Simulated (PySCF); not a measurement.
Two-photon absorption: SMILES OB(O)C1CC1, C$_{3}$H$_{7}$BO$_{2}$

Cartesian coordinates in Å; atom numbers follow the order of the lines, from 1:
```xyz
13

O     0.4888    1.7911   -1.6210
B     0.2387    0.5741   -1.0405
O     0.1999   -0.5160   -1.8611
C    -0.0003    0.3774    0.4783
C    -0.9873   -0.6808    0.9315
C     0.4620   -0.9084    1.1332
H     0.5015    2.5135   -0.9916
H     0.3560   -0.2794   -2.7791
H     0.0464    1.2550    1.1169
H    -1.4889   -1.2480    0.1578
H    -1.5955   -0.4496    1.7969
H     0.8585   -0.8378    2.1384
H     0.9553   -1.6317    0.4964
```

Method: TDDFT CAM-B3LYP/def2-TZVPD excited states, vertical, gas phase (PySCF 2.14.0). Geometry: PBE0-D3(BJ)/def2-TZVP.

Singlets 4 and 5 lie within 0.01 eV of each other, so their separate moments and overlaps can depend on how they mix.

**Question.** How strongly do the lowest singlets absorb one photon, and two photons of half the energy?

**Answer.** δ for parallel linear polarisation; σ at the peak of a Lorentzian of half width 0.1 eV, single beam; Ω is circular over linear.
| state | E (eV) | f | photon λ (nm) | δ (au) | σ (GM) | Ω | main |
| --- | --- | --- | --- | --- | --- | --- | --- |
| S1 | 7.47 | 0.000 | 332 | 10.6 | 0.22 | 1.50 | HOMO→LUMO 0.75 |
| S2 | 7.53 | 0.013 | 329 | 40.6 | 0.84 | 1.14 | HOMO−1→LUMO 0.77 |
| S3 | 7.93 | 0.000 | 313 | 12.3 | 0.28 | 1.50 | HOMO−2→LUMO 0.72, HOMO→LUMO+1 0.09 |
| S4 | 8.08 | 0.002 | 307 | 0.99 | 0.02 | 1.10 | HOMO−1→LUMO+3 0.55, HOMO−1→LUMO+8 0.11 |
| S5 | 8.09 | 0.008 | 306 | 7.84 | 0.19 | 1.15 | HOMO−1→LUMO+2 0.61 |
| S6 | 8.13 | 0.000 | 305 | 10.6 | 0.26 | 1.50 | HOMO→LUMO+2 0.56, HOMO→LUMO+4 0.08 |

Among these, the strongest one-photon state is S2, the strongest two-photon state S2, with a dipole change of 7.5 D (relaxed, norm of the difference vector).

Time and hardware: the PySCF run behind this (13 atoms in its input) took 47 s of wall time on one thread of AMD EPYC 7R43. The host was shared with other jobs, which can slow a run.
